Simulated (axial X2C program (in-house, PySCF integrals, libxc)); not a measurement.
## Low determinants of TsO at the PBE0 level, without spin–orbit coupling

All values were computed with an in-house relativistic program for diatomic molecules. Spin-free means the one-electron spin-free X2C Hamiltonian. Basis: Ts dyall-v2z [12s14p10d6f], O dyall-v2z [5s5p1d] (cores contracted in-house); Gaussian nuclei, density fitting, unrestricted open shells. Masses: Ts 294 u (mass number), O 15.995 u.

Search at 2.204 Å (vertical energies from the lowest determinant):

```csv
ΔE (eV),state,electrons beyond evenly filled partner blocks,"electrons in σ, π, δ, φ"
0.00,"M_S = 1/2, Λ = 1","π+α, π+β, π-α",42 51 24 8
1.08,"M_S = 3/2, Λ = 0","σα, π+α, π-α",43 50 24 8
1.64,"M_S = 1/2, Λ = 0","σβ, π+α, π-α",43 50 24 8
2.28,"M_S = 1/2, Λ = 0","σα, π+β, π-α",43 50 24 8
2.28,"M_S = 1/2, Λ = 2","σα, π+α, π+β",43 50 24 8
2.49,"M_S = 3/2, Λ = 2","σα, 2 × π+α, 2 × π+β, 2 × π-α",43 50 24 8
2.87,"M_S = 1/2, Λ = 0",σα,41 52 24 8
```

Lowest determinant, M_S = 1/2, Λ = 1 (beyond evenly filled blocks: π+α, π+β, π-α): Re = 2.119 Å, ωe = 565.1 cm⁻¹.

The determinant in row 2 of the search, M_S = 3/2, Λ = 0 (beyond evenly filled blocks: σα, π+α, π-α), was followed along the bond at PBE0; measured from the minimum of the lowest determinant it gives:

Te = 0.993 eV (8010 cm⁻¹), Re = 2.377 Å, ωe = 359.8 cm⁻¹.

Question: Compare the bond of the determinant in row 2 with that of the lowest one.

Answer: At PBE0 its Re is 0.258 Å longer and its force constant, which goes as ωe², is 0.41 times that of the lowest determinant. T0 ≈ Te + Δωe/2 = 8010 + (-103) = 7907 cm⁻¹.

The search compares states at one distance, so a state with another bond length can lie lower; it is not exhaustive and yields mostly the lowest determinant of each block pattern, so other components and higher states of one pattern are missing. These are energies of single determinants, not of spin-adapted states; PBE0 term energies can be off by some tenths of an eV, and the functional has no current term. Spin–orbit coupling is large for these atoms, so the spin-free order is a model. Row 1 is spin-contaminated (⟨S²⟩ = 0.76 against 0.75), so its values are not those of a pure state.

Run times: 3 timed runs behind this (inputs of 2 atoms) needed 4.8 to 40 s of wall time each, on one thread of Intel Xeon at 2.3 GHz. The hosts were shared with other jobs, which can slow a run.
